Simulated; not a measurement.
Reactions of BClH$_{6}$Si$_{2}$, SMILES `[SiH3][SiH2]BCl`.

Gas-phase electronic energies from the program, PBE0-D4/def2-TZVP geometries. CBS: MP2 limit from def2 TZ/QZ plus the TZ coupled-cluster correction, frozen cores. This one scheme is used for every species. DFT in def2-TZVPP. Elements past krypton have def2 core potentials. For Se, Te outer-core shells are correlated without core-valence functions, which leaves a few kJ/mol of doubt a bond. Scalar relativity is left out up to krypton. Each species was taken in one conformer, which may not be the lowest. Close contacts that the SMILES don't draw, and that count in the energies: O···B 1.68 Å in `BCO`.

```json
{"reaction": "`[SiH3][SiH2]BCl` + `BCO` → `BCO[SiH3]` + `[SiH3]BCl`", "HF/CBS(def2) (kcal/mol)": "-32.4", "PBE-D4 (kcal/mol)": "-10.3", "CCSD(T)/CBS(def2) (kcal/mol)": "-17.9"}
{"reaction": "`[SiH3][SiH2]BCl` + `OCO` → `OCO[SiH3]` + `[SiH3]BCl`", "HF/CBS(def2) (kcal/mol)": "-22.6", "PBE-D4 (kcal/mol)": "-9.5", "CCSD(T)/CBS(def2) (kcal/mol)": "-15.4"}
{"reaction": "`[SiH3][SiH2]BCl` + SiH₄ → `[SiH3]B[SiH2][SiH3]` + HCl", "HF/CBS(def2) (kcal/mol)": "29.0", "PBE-D4 (kcal/mol)": "23.7", "CCSD(T)/CBS(def2) (kcal/mol)": "25.4"}
{"reaction": "`[SiH3][SiH2]BCl` + `BNC=C` → `BN([SiH3])C=C` + `[SiH3]BCl`", "HF/CBS(def2) (kcal/mol)": "-7.5", "PBE-D4 (kcal/mol)": "0.5", "CCSD(T)/CBS(def2) (kcal/mol)": "-5.5"}
{"reaction": "`[SiH3][SiH2]BCl` + `BN` → `BN[SiH2][SiH3]` + `BCl`", "HF/CBS(def2) (kcal/mol)": "-15.2", "PBE-D4 (kcal/mol)": "-5.6", "CCSD(T)/CBS(def2) (kcal/mol)": "-10.4"}
{"reaction": "`[SiH3][SiH2]BCl` + `CS[Si]O` → `CS[Si]O[SiH3]` + `[SiH3]BCl`", "HF/CBS(def2) (kcal/mol)": "-26.9", "PBE-D4 (kcal/mol)": "-13.4", "CCSD(T)/CBS(def2) (kcal/mol)": "-19.6"}
{"reaction": "`[SiH3][SiH2]BCl` + H₂Te → `ClB[TeH]` + disilane", "HF/CBS(def2) (kcal/mol)": "-17.1", "PBE-D4 (kcal/mol)": "-17.3", "CCSD(T)/CBS(def2) (kcal/mol)": "-18.6"}
{"reaction": "`[SiH3][SiH2]BCl` + H₂O → `O[SiH2][SiH3]` + `BCl`", "HF/CBS(def2) (kcal/mol)": "-28.1", "PBE-D4 (kcal/mol)": "-16.1", "CCSD(T)/CBS(def2) (kcal/mol)": "-20.1"}
{"reaction": "`[SiH3][SiH2]BCl` + `[NH2][AlH][OH]` → `[NH2][AlH][O][SiH2][SiH3]` + `BCl`", "HF/CBS(def2) (kcal/mol)": "-35.0", "PBE-D4 (kcal/mol)": "-22.0", "CCSD(T)/CBS(def2) (kcal/mol)": "-27.4"}
{"reaction": "`[SiH3][SiH2]BCl` + `C[SeH]` → `C[Se]BCl` + disilane", "HF/CBS(def2) (kcal/mol)": "-21.8", "PBE-D4 (kcal/mol)": "-22.3", "CCSD(T)/CBS(def2) (kcal/mol)": "-23.3"}
```

Largest T1 diagnostic: 0.015, for `[SiH3]B[SiH2][SiH3]`.

Wall-clock times of runs on species here (2 to 13 atoms): PBE-D4/def2-TZVPP single point (25 runs), 0.25 to 3.9 s each on 2 to 4 threads, plus one NVIDIA H100 GPU for one of the runs; PBE0-D4/def2-TZVPP single point (25 runs), 0.2 to 6.5 s each on 2 to 4 threads, plus one NVIDIA H100 GPU for one of the runs; PBE0-D4/def2-TZVP relaxation (25 runs), 0.65 to 76 s each on 2 to 4 threads, plus one NVIDIA H100 GPU for one of the runs; PBE0-D4/def2-TZVP vibrational analysis (21 runs), 0.8 s to 3.2 min each on 2 to 4 threads, plus one NVIDIA H100 GPU for one of the runs. They ran on various AMD EPYC, Arm Neoverse and Intel Xeon processors (where recorded). Some hosts and some GPUs were shared, and the program was a development build.
